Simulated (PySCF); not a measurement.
## What each rung costs, and what it gives

Saddle point of CH5F2NSi, closed shell (CH₅F₂NSi ([CH3][NH][SiH]([F])[F]) → CH₅N ([CH3][NH2]) + SiF₂ (still joined by a long Si–N bond); bonds formed: N2–H4; bonds broken: Si1–H4; bonds weakened to dative contacts: Si1–N2), PBE0-D4/def2-TZVP structure:

```
10
angstrom
Si -1.0697 0.7856 1.0584
N 0.3409 -0.1993 0.4298
C 0.6287 -0.6277 -0.9360
H -0.5547 -0.7182 1.3896
F -1.9892 0.7717 -0.2618
F -0.6027 2.3169 1.1857
H 1.1698 -0.1277 1.0131
H -0.3137 -0.7410 -1.4715
H 1.2289 0.1197 -1.4627
H 1.1615 -1.5799 -0.9446
```

Barriers are electronic and count from the start structure reached by relaxing down the imaginary mode.

Program: PySCF 2.14 with density fitting (its default auxiliary sets; JK sets also for MP2 and CCSD(T)). Basis: as named in each row. Cores are frozen in the correlated methods. B3LYP uses VWN-RPA correlation. Extrapolation: Hartree–Fock as exp(−7.88 √X), correlation as X^−2.97.

Times are rough, for one single point on 4 threads of a shared host (Intel Xeon).

The estimate by CCSD(T) at an estimated basis limit (MP2 extrapolated from triple and quadruple zeta, plus CCSD(T) − MP2 in triple zeta) is 74.76 kcal/mol.

| method | basis | time (s) | barrier (kcal/mol) | method less estimate |
| --- | --- | --- | --- | --- |
| HF | STO-3G | 2 | 108.82 | 34.06 |
| B3LYP-D4 | 6-31G | 10 | 58.62 | -16.14 |
| PBE0-D4 | def2-SVP | 14 | 68.86 | -5.90 |
| MP2 | def2-QZVPP | 14 | 75.74 | 0.98 |
| PBE-D4 | def2-SVP | 17 | 60.11 | -14.65 |
| SPW92 | def2-TZVPP | 24 | 60.14 | -14.62 |
| B3LYP-D4 | def2-TZVPP | 33 | 71.95 | -2.81 |
| BHLYP-D4 | def2-TZVPP | 33 | 81.45 | 6.69 |
| PBE0-D4 | def2-TZVPP | 34 | 71.06 | -3.71 |
| PBE-D4 | def2-TZVPP | 37 | 62.69 | -12.08 |
| r2SCAN-D4 | def2-TZVPP | 61 | 69.69 | -5.07 |
| CCSD(T) | def2-SVP | 200 | 74.74 | -0.02 |
| wB97M-V | def2-TZVPP | 580 | 74.19 | -0.57 |
| CCSD(T) | def2-TZVPP | 1700 | 75.44 | 0.68 |

All methods are single points on the PBE0-D4 structures.

T1 diagnostic: at most 0.014. The restricted Hartree–Fock reference is unstable towards an unrestricted one at one or more of these structures.

Losses and insertions of silylenes and their heavier kin drive the gas-phase chemistry of silicon and germanium vapour deposition.

Labels in which every atom is bracketed show which atoms are joined, not bond orders.
